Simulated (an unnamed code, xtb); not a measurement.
## Two structures of C2H8FSi2+

Structure I is a singlet given by its coordinates and structure II is `C[SiH2][Si+](C)F`, a singlet. Both are isolated ions in the gas phase, relaxed with B3LYP-D3(BJ)/def2-SVP; the shapes shown needn't be the lowest conformers.

I (Å):

```yaml
atoms:
  - { symbol: C, position_ang: [-0.3738, 1.9456, 0.5467] }
  - { symbol: C, position_ang: [-1.8031, 1.3947, 0.8287] }
  - { symbol: F, position_ang: [-0.3090, -0.6951, 0.0171] }
  - { symbol: Si, position_ang: [0.8735, 0.5494, 0.6260] }
  - { symbol: Si, position_ang: [-2.0610, -0.2116, -0.1013] }
  - { symbol: H, position_ang: [-0.3191, 2.4017, -0.4564] }
  - { symbol: H, position_ang: [-0.1181, 2.7429, 1.2641] }
  - { symbol: H, position_ang: [1.1981, -0.0021, 1.9554] }
  - { symbol: H, position_ang: [1.9441, 0.4847, -0.3847] }
  - { symbol: H, position_ang: [-2.5668, 2.1388, 0.5481] }
  - { symbol: H, position_ang: [-1.9431, 1.1974, 1.9052] }
  - { symbol: H, position_ang: [-2.7410, -1.3312, 0.5742] }
  - { symbol: H, position_ang: [-2.2301, -0.1341, -1.5649] }
```

Close contacts (Å): C1–C2 1.56, C1–Si4 1.87, C2–Si5 1.87, F3–Si4 1.82, F3–Si5 1.82, C1–H6 1.10, C1–H7 1.10, C2–H10 1.10, C2–H11 1.10, Si4–H8 1.48, Si4–H9 1.47, Si5–H12 1.47, Si5–H13 1.48.

II (Å):

```xyz
13

C    -1.6640   -1.9750    0.8717
C    -2.8790    2.1291   -2.1306
F    -4.1703    0.2644   -0.4177
Si   -0.9459   -0.7214   -0.3072
Si   -2.7487    0.6699   -1.0311
H    -0.8532   -2.6371    1.2184
H    -2.1096   -1.4871    1.7515
H    -2.4274   -2.5953    0.3784
H    -0.0227    0.2954    0.2628
H    -0.4484   -1.2279   -1.6139
H    -3.7271    2.0055   -2.8278
H    -3.0984    3.0189   -1.5086
H    -1.9475    2.3059   -2.6900
```

Runs give these differences E(II) − E(I): GFN2-xTB +9.4 kcal/mol; HF/STO-3G +29.7 kcal/mol (at GFN2-xTB geometries); r2SCAN-D4/def2-SVP +7.4 kcal/mol (at GFN2-xTB geometries).

Task: Estimate E(II) − E(I) at the level CCSD(T)/def2-SVP + ΔMP2/def2-TZVPP.

Result: Calculated at CCSD(T)/def2-SVP + ΔMP2/def2-TZVPP: E(II) − E(I) = +4.3 kcal/mol, so structure I lies lower.

Level by level:

```tsv
level	geometry	E(II) − E(I) (kcal/mol)	departure from the last row (kcal/mol)	job, with rough time for the two
GFN2-xTB	GFN2-xTB	+9.4	+5.0	optimisation
HF/STO-3G	GFN2-xTB	+29.7	+25.4	single point, 0.4 s
r2SCAN-D4/def2-SVP	GFN2-xTB	+7.4	+3.1	single point, 5.7 s
B3LYP-D3(BJ)/def2-SVP	B3LYP-D3(BJ)/def2-SVP	+7.3	+3.0	optimisation, 75 s
HF/def2-SVP	B3LYP-D3(BJ)/def2-SVP	+12.3	+8.0	part of the CCSD(T) run
MP2/def2-SVP	B3LYP-D3(BJ)/def2-SVP	+12.4	+8.1	part of the CCSD(T) run
CCSD(T)/def2-SVP	B3LYP-D3(BJ)/def2-SVP	+11.5	+7.2	single point
CCSD(T)/def2-SVP + ΔMP2/def2-TZVPP	B3LYP-D3(BJ)/def2-SVP	+4.3		single point, 44 s
```

None of the levels shown reverses the order. The largest departure from CCSD(T)/def2-SVP + ΔMP2/def2-TZVPP is that of HF/STO-3G, 25.4 kcal/mol. The last row adds to CCSD(T) the change of the MP2 difference between the two basis sets, here −7.2 kcal/mol, a large step that makes the value less sure.

With harmonic frequencies from B3LYP-D3(BJ)/def2-SVP (ideal gas, rigid rotor, one conformer each, 298.15 K, 1 atm): on the last row, ΔE + ΔZPE = +3.8 kcal/mol. A mode under 50 cm⁻¹ makes harmonic enthalpies and free energies unreliable, so none is given.

The correlated steps freeze 13 core orbitals. Codes used: unnamed code, xtb 6.7.1; the last row on 2 threads of Arm Neoverse V1 on a shared host.
